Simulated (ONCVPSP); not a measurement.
Plane-wave convergence, ONCV potential for Rb

ONCVPSP 4.0.1 input, shortened (lines: element, Z, core and valence counts, functional; n l f; lmax; l rc ep ncon nbas qcut; lloc lpopt rc5 dvloc0; l nproj debl; icmod fcfact rcfact), PBEsol, scalar-relativistic:

```
  Rb 37.00    6    4  -116133      upf
    1    0    2.00
    2    0    2.00
    2    1    6.00
    3    0    2.00
    3    1    6.00
    3    2   10.00
    4    0    2.00
    4    1    6.00
    5    0    0.75
    5    1    0.25
    3
    0    2.55    0.00    4    8    5.50
    1    2.65    0.00    4    8    6.00
    2    2.00    0.46    4    7    4.90
    3    2.00    0.21    4    8    6.20
    3    5    2.00    0.00
    0    2    3.80
    1    2    0.80
    2    3    1.10
    3    0    0.90
    3    6.00    1.05
```

**Question.** For each optimised wave give the share of its norm inside rc, the residual kinetic energy above qcut (Ha) and the cutoffs (Ha) for errors of 10, 1, 0.1 and 0.01 mHa per electron.

**Answer.**

```tsv
wave	norm inside rc	residual KE	10 mHa	1 mHa	0.1 mHa	0.01 mHa
4s	0.965	3.6e-08	2.9	7.8	10.2	11.8
5s	0.049	3.5e-08	1.6	5.9	9.1	11.3
4p	0.909	2.3e-09	5.2	7.2	9.1	10.9
5p	0.017	1.3e-08	2.3	4.5	6.4	8.1
d projector 1	0.179	1.1e-04	6.2	9.2	12.2	34.7
d projector 2	0.293	1.7e-03	9.1	12.7	21.3	43.5
d projector 3	0.142	3.3e-03	10.0	13.7	16.4	19.8
f projector 1	0.002	1.7e-07	0.8	2.7	7.5	12.8
```

The occupied waves need 7.8 Ha and 10 Ha for 1 and 0.1 mHa. Rows with under 1 % of the norm inside rc give no meaningful cutoff.

Timing: the ONCVPSP run behind this needed 16 s (wall time) on one thread (processor not recorded).
